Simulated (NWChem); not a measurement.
Molecule: CH7AlO; SMILES of its parts O.[AlH2][CH3]

```xyz
10

Al     0.5889     0.0723    -0.1611
H      0.9684    -0.4295    -1.6562
H      1.6245    -0.3245     1.0225
C     -0.5179     1.6936     0.0458
H     -1.3640     1.7268    -0.6731
H      0.0916     2.6053    -0.1391
H     -0.9385     1.7956     1.0688
O     -0.6977    -1.5061     0.2146
H     -0.7022    -2.0984    -0.5636
H     -0.3346    -2.0397     0.9493
```
Atoms are numbered in this order, from 1.

Level: PBE-D3(BJ)/def2-SVP (NWChem), optimised geometry, unscaled harmonic frequencies. 

```
frequency (cm⁻¹)  IR intensity (km/mol)
----------------  ---------------------
96                                  0.2
103                                54.5
140                                 6.7
298                                13.9
361                                24.3
408                               327.7
411                                 9.8
566                                11.2
624                                14.2
682                                 1.2
732                               119.6
738                               265.1
773                               305.0
1165                               19.6
1379                                0.9
1381                                0.3
1568                               74.2
1783                              343.1
1794                              159.4
2957                                6.7
3045                               11.9
3057                               13.1
3668                               69.8
3761                              126.0
```

The zero-point energy is 45.0 kcal/mol, the thermal correction to the enthalpy at 298.15 K (with zero-point energy) is 50.0 kcal/mol and the heat capacity Cv is 23.6 cal/(mol K). The entropy at 298.15 K and 1 atm (symmetry number 1) is 79.0 cal/(mol K) and the dipole moment comes out as 4.21 D.

Rigid rotor and harmonic oscillator; modes under 100 cm⁻¹ make the entropy uncertain.
